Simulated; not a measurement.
`CB1C=CC=C1C1=CC=C(C2=CC=CB2C)B1C` with charge +1. Charge 1, multiplicity 2. Geometry PBE-D4/def2-SVP, that of the neutral singlet; atoms count from 1.

```tsv
atom	x (Å)	y (Å)	z (Å)
C1	-3.897	0.072	0.412
B2	-3.388	1.530	0.164
C3	-4.277	2.820	0.065
C4	-3.448	3.816	-0.398
C5	-2.059	3.375	-0.561
C6	-1.885	2.041	-0.194
C7	-0.669	1.298	-0.260
C8	0.513	1.707	-0.911
C9	1.568	0.742	-0.855
C10	1.211	-0.416	-0.136
C11	2.004	-1.578	0.007
C12	1.601	-2.745	0.669
C13	2.632	-3.775	0.622
C14	3.766	-3.374	-0.057
B15	3.509	-1.908	-0.534
C16	4.482	-0.979	-1.343
B17	-0.223	-0.039	0.485
C18	-0.870	-0.671	1.763
H19	-3.231	-0.733	0.046
H20	-3.975	-0.056	1.519
H21	-4.925	-0.090	0.026
H22	-5.354	2.966	0.231
H23	-3.755	4.850	-0.636
H24	-1.266	4.057	-0.909
H25	0.629	2.664	-1.448
H26	2.536	0.901	-1.354
H27	0.630	-2.902	1.162
H28	2.484	-4.763	1.092
H29	4.643	-4.024	-0.190
H30	4.031	-0.727	-2.330
H31	5.478	-1.426	-1.530
H32	4.627	-0.002	-0.832
H33	-0.107	-0.988	2.503
H34	-1.389	-1.607	1.448
H35	-1.626	-0.034	2.259
```

Single mean-field runs in def2-TZVP are fitted with def2-universal-jkfit. The charge 1 doublet is spin-contaminated (final ⟨S²⟩ up to 0.99, 0.75 for a pure state).

(1) Estimate the Mulliken populations of the heavy atoms from the PBE0/def2-TZVP orbitals of the program.

(2) Where does the spin sit?

(3) And the Mayer bond orders between heavy atoms (over 0.3)?

Answers

(1) 
```json
{"atom": "C1", "charge (e)": "-0.41", "spin (α − β)": "0.00"}
{"atom": "B2", "charge (e)": "0.15", "spin (α − β)": "0.01"}
{"atom": "C3", "charge (e)": "-0.19", "spin (α − β)": "0.36"}
{"atom": "C4", "charge (e)": "-0.08", "spin (α − β)": "-0.20"}
{"atom": "C5", "charge (e)": "-0.06", "spin (α − β)": "0.36"}
{"atom": "C6", "charge (e)": "-0.08", "spin (α − β)": "-0.12"}
{"atom": "C7", "charge (e)": "0.04", "spin (α − β)": "0.14"}
{"atom": "C8", "charge (e)": "-0.10", "spin (α − β)": "-0.03"}
{"atom": "C9", "charge (e)": "-0.05", "spin (α − β)": "-0.01"}
{"atom": "C10", "charge (e)": "0.01", "spin (α − β)": "0.12"}
{"atom": "C11", "charge (e)": "-0.10", "spin (α − β)": "-0.12"}
{"atom": "C12", "charge (e)": "-0.04", "spin (α − β)": "0.37"}
{"atom": "C13", "charge (e)": "-0.09", "spin (α − β)": "-0.21"}
{"atom": "C14", "charge (e)": "-0.17", "spin (α − β)": "0.37"}
{"atom": "B15", "charge (e)": "0.16", "spin (α − β)": "0.02"}
{"atom": "C16", "charge (e)": "-0.45", "spin (α − β)": "0.00"}
{"atom": "B17", "charge (e)": "0.14", "spin (α − β)": "-0.01"}
{"atom": "C18", "charge (e)": "-0.46", "spin (α − β)": "0.00"}
```
Mulliken values depend strongly on the basis.

(2) Summed by element: C 1.03, B 0.02, H -0.05, of 1 unpaired in all. Largest on single atoms: C12 0.37, C14 0.37, C5 0.36.

(3) C1–B2 1.10 (1.56 Å); B2–C3 1.05 (1.57 Å); B2–C6 0.96 (1.63 Å); C3–C4 1.65 (1.38 Å); C4–C5 1.14 (1.47 Å); C5–C6 1.47 (1.39 Å); C6–C7 1.24 (1.43 Å); C7–C8 1.37 (1.41 Å); C7–B17 0.98 (1.59 Å); C8–C9 1.32 (1.43 Å); C9–C10 1.33 (1.41 Å); C10–C11 1.32 (1.41 Å); C10–B17 1.00 (1.61 Å); C11–C12 1.40 (1.40 Å); C11–B15 0.98 (1.63 Å); C12–C13 1.15 (1.46 Å); C13–C14 1.63 (1.38 Å); C14–B15 1.05 (1.56 Å); B15–C16 1.09 (1.57 Å); B17–C18 1.09 (1.57 Å).
